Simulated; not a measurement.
The same redistribution along the group Ti, Zr, Hf.

Gas-phase electronic energies from the program, PBE0-D4/def2-TZVP geometries. CCSD(T)/CBS adds triple-zeta CCSD(T) − MP2 to the extrapolated MP2 energy (def2 sets, frozen cores). DFT in def2-TZVPP. Elements past krypton have def2 core potentials. For Br, Hf, Ti, Zr outer-core shells are correlated without core-valence functions, which leaves a few kJ/mol of doubt a bond. Scalar relativity is left out up to krypton. Each species was taken in one conformer, which may not be the lowest.

```tsv
reaction	PBE0-D4 (kJ/mol)
`[Cl][Ti]([Cl])([Cl])[Br]` + `CO[SiH](C)N` → `[CH3][Ti]([Cl])([Cl])[Cl]` + `CO[SiH](N)Br`	62
`[Cl][Zr]([Cl])([Cl])[Br]` + `CO[SiH](C)N` → `[CH3][Zr]([Cl])([Cl])[Cl]` + `CO[SiH](N)Br`	92
`[Cl][Hf]([Cl])([Cl])[Br]` + `CO[SiH](C)N` → `[CH3][Hf]([Cl])([Cl])[Cl]` + `CO[SiH](N)Br`	89
```

**Question.** Give the CCSD(T)/CBS values in the same order. (An estimate is asked.)

**Answer.** Computed: 60, 91, 89 kJ/mol.

Largest T1 diagnostic: 0.023, for `[Cl][Ti]([Cl])([Cl])[Br]`.

Wall times of runs on species here: CCSD(T)/def2-TZVPP single point (8 runs), 3.7 s to 5.2 min each. They ran on 2 to 4 threads of various AMD EPYC and Arm Neoverse processors (where recorded), plus one NVIDIA H100 GPU for 2 of the runs. Some shared hosts and GPUs; development build.
